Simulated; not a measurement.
`C[O][SbH][F]` + H₂Se → `[F][SbH][SeH]` + CH₃OH  (ligand exchange at the Sb–O bond)

Program: an electronic-structure code. Geometries: PBE0-D4/def2-TZVP. ΔE: electronic, gas phase. CBS: MP2 limit from def2 TZ/QZ plus the TZ coupled-cluster correction, frozen cores. This one scheme is used for every species. DFT in def2-TZVPP. B3LYP here is the variant with VWN-RPA as its local correlation; programs differ in this. def2 core potentials past Kr. For Sb, Se outer-core shells are correlated without core-valence functions, which leaves a few kJ/mol of doubt a bond. Scalar relativity is left out up to krypton. One conformer a species, not always the lowest.

```tsv
level	ΔE (kcal/mol)	difference from CCSD(T)/CBS
PBE-D4	-11.0	-1.5
PBE0-D4	-11.9	-2.4
r2SCANh-D4	-10.4	-0.9
ωB97M-V	-8.9	0.6
BLYP	-9.5	0.0
B3LYP	-10.1	-0.6
r2SCANh	-10.6	-1.1
r2SCAN0	-11.3	-1.8
LC-ωPBE	-8.8	0.7
HF/def2-SVP	-11.7	-2.2
HF/def2-TZVPP	-9.9	-0.4
MP2/def2-TZVPP	-8.6	0.9
CCSD(T)/def2-TZVPP	-8.0	1.5
HF/def2-QZVPP	-9.6	-0.1
SCS-MP2/def2-QZVPP	-8.4	1.1
HF/CBS(def2)	-9.5	0.0
CCSD(T)/CBS	-9.5	0
```

(1) What do rigid-rotor, harmonic-oscillator terms from PBE0-D4/def2-TZVP frequencies (298.15 K, 1 bar) make of the CCSD(T)/CBS value? (Estimate.)

Largest T1 diagnostic among the species: 0.015.

## Answers

(1) The calculation gave: ΔZPE = +2.6 kcal/mol, ΔH = -7.1 kcal/mol, ΔS = 10 J/(mol·K), ΔG = -7.8 kcal/mol.

In def2-TZVPP, CCSD(T) changes the Hartree–Fock value by +1.9 kcal/mol (the triples alone add +0.2 kcal/mol) and MP2 changes it by +1.3 kcal/mol. Leaving LDA and LC-ωPBE aside and taking each functional with its dispersion term where it has one, the values, not all of them listed here, spread over 5.3 kcal/mol, from HSE06-D4 to B97M-V. LDA lies +1.0 kcal/mol from PBE without D4.

CCSD(T)/CBS has its own doubt, a few kJ/mol and more with outer-core shells, so smaller differences from it don't rank the levels.

Wall-clock times of runs on species here (3 to 8 atoms): LC-wPBE/def2-TZVPP single point (2 runs), 0.72 to 2 s each; PBE0-D4/def2-TZVPP single point (4 runs), 0.56 to 2.6 s each; HSE06-D4/def2-TZVPP single point, 2.9 s; wB97M-V/def2-TZVPP single point (4 runs), 1.8 to 11 s each; CCSD(T)/def2-TZVPP single point (4 runs), 1.4 s to 2 min each; CCSD(T)/def2-QZVPP single point (2 runs), 7.5 to 87 s each. They ran on 2 threads of AMD EPYC 7B13 or AMD EPYC 7R13 (where recorded). Some hosts were shared with other jobs. The program was a development build.
